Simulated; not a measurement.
Consider the ligand exchange at the Sb–C bond: `[OH][SbH][CH2][SiH3]` + NH₃ → `[NH2][SbH][OH]` + `C[SiH3]`.

Program: an electronic-structure code. Geometries: PBE0-D4/def2-TZVP. ΔE: electronic, gas phase. CCSD(T)/CBS adds triple-zeta CCSD(T) − MP2 to the extrapolated MP2 energy (def2 sets, frozen cores). This one scheme is used for every species. DFT in def2-TZVPP. B3LYP here is the variant with VWN-RPA as its local correlation; programs differ in this. HSE06 is defined as in plane-wave codes. Elements past krypton have def2 core potentials. For Sb outer-core shells are correlated without core-valence functions, which leaves a few kJ/mol of doubt a bond. One conformer a species, not always the lowest.

`[OH][SbH][CH2][SiH3]`:

Z-matrix (Å, degrees):
```
C
Sb 1 2.154
Si 1 1.875 2 113.8
H 1 1.093 2 108.4 3 122.8
H 1 1.094 2 107.3 3 -121.3
O 2 1.979 1 95.0 3 -13.7
H 2 1.714 1 92.5 3 79.1
H 3 1.484 1 111.3 2 69.9
H 3 1.484 1 111.1 2 -53.2
H 3 1.492 1 108.6 2 -171.9
H 6 0.960 2 110.9 1 -123.0
```

NH₃:

Cartesian coordinates in Å:
```
N 0.273 -0.029 -0.062
H 0.134 0.517 0.779
H -0.233 0.436 -0.805
H -0.175 -0.924 0.088
```

`[NH2][SbH][OH]`:

Cartesian coordinates in Å:
```
N 0.759 -0.607 0.777
Sb -0.010 -0.197 -1.033
O -1.632 0.737 -0.420
H 1.225 -1.496 0.874
H 1.255 0.117 1.275
H 0.750 1.330 -1.214
H -2.347 0.116 -0.259
```

`C[SiH3]`:

Cartesian coordinates in Å:
```
C 0.856 0.482 0.095
Si -0.766 -0.432 -0.085
H 0.686 1.523 0.380
H 1.412 0.475 -0.845
H 1.480 0.018 0.862
H -1.523 -0.417 1.197
H -0.531 -1.850 -0.471
H -1.613 0.201 -1.132
```

```
   level  ΔE (kJ/mol)
B3LYP-D4        -11.5
  r2SCAN        -13.6
    PBE0        -12.9
   HSE06        -12.7
```

**Question.** What does CCSD(T)/CBS give? (Best estimate.)

**Answer.** The program gave: -5.5 kJ/mol. The listed levels differ from it by -6.0, -8.1, -7.4, -7.2 kJ/mol.

Largest T1 diagnostic among the species: 0.014.

At CCSD(T), def2-SVP lies +6.1 kJ/mol from the extrapolated value and def2-TZVPP +1.0 kJ/mol. Leaving LDA and LC-ωPBE aside and taking each functional with its dispersion term where it has one, the values, not all of them listed here, spread over 8.1 kJ/mol, from CAM-B3LYP-D4 to HSE06-D4. LDA lies +4.9 kJ/mol from PBE without D4.

CCSD(T)/CBS has its own doubt, a few kJ/mol and more with outer-core shells, so smaller differences from it don't rank the levels.

Wall-clock times of runs on species here (4 to 11 atoms): LC-wPBE/def2-TZVPP single point (4 runs), 0.75 to 3.1 s each; PBE0-D4/def2-TZVPP single point (4 runs), 0.46 to 3.9 s each; CCSD(T)/def2-SVP single point (4 runs), 0.35 to 8 s each; B3LYP-D4/def2-TZVPP single point (4 runs), 0.83 to 6 s each; CCSD(T)/def2-TZVPP single point (4 runs), 1.6 s to 4.5 min each; PBE0-D4/def2-TZVP vibrational analysis (4 runs), 7.5 s to 2.9 min each. They ran on 2 to 4 threads of various AMD EPYC and Arm Neoverse processors. The hosts were shared, and the program was a development build.
